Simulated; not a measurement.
# Ligand exchange: CBrF3 + C2H10Si2 → SiH3(CF3) + C2H7BrSi

Species: CBrF3 (bromofluoroform) `FC(F)(F)Br`, singlet; C2H10Si2 `CC[SiH2][SiH3]`, singlet; SiH3(CF3), singlet; C2H7BrSi `CC[SiH2]Br`, singlet. The partners trade Br for SiH3: C–Br and Si–SiH3 bonds give way to C–SiH3 and Si–Br.

Shapes, held fixed at every level: PBE0-D4/def2-TZVP. Flexible molecules stand in one conformer, not always the lowest. Programs: an electronic-structure code. The zero-point and thermal change to 298 K, harmonic and unscaled (PBE0-D4/def2-TZVP), is +2.4 kJ/mol.

```
              level                   kind  ΔH(298 K) (kJ/mol)  less CCSD(T)/def2-TZVPP
        HF/def2-SVP           Hartree–Fock              -160.9                    -24.0
   SPW92/def2-TZVPP                    LDA              -115.0                    +21.9
  PBE-D4/def2-TZVPP                    GGA              -118.4                    +18.5
B3LYP-D4/def2-TZVPP          global hybrid              -136.7                     +0.2
   CCSD(T)/def2-SVP  coupled cluster or CI              -129.9                     +7.0
      CCSD/def2-SVP  coupled cluster or CI              -134.7                     +2.2
    CCSD/def2-TZVPP  coupled cluster or CI              -141.3                     -4.4
 CCSD(T)/def2-TZVPP  coupled cluster or CI              -136.9                      0.0
```

The highest level, CCSD(T)/def2-TZVPP, gives ΔH(298 K) = -136.9 kJ/mol; the levels span -160.9 to -115.0. The column of differences is taken from that level and isn't an error. No measured value is set beside it here. Relativity is left out for Br. Outer-core shells of Br are correlated in most correlated rows, in sets that cover them unevenly.

Timing: 24 timed runs behind this (inputs of 5 to 14 atoms) took 0.8 s to 3.1 min of wall time each (median 3.4 s), on 4 threads of various Arm Neoverse and Intel Xeon processors (where recorded). Among them: PBE-D4/def2-TZVPP single point (4 runs), 1.1 to 3 s each; PBE0-D4/def2-TZVP vibrational analysis (4 runs), 26 s to 3.1 min each. The times give a sense of scale, and aren't a controlled comparison. Some hosts were shared with other jobs. The program was a development build.
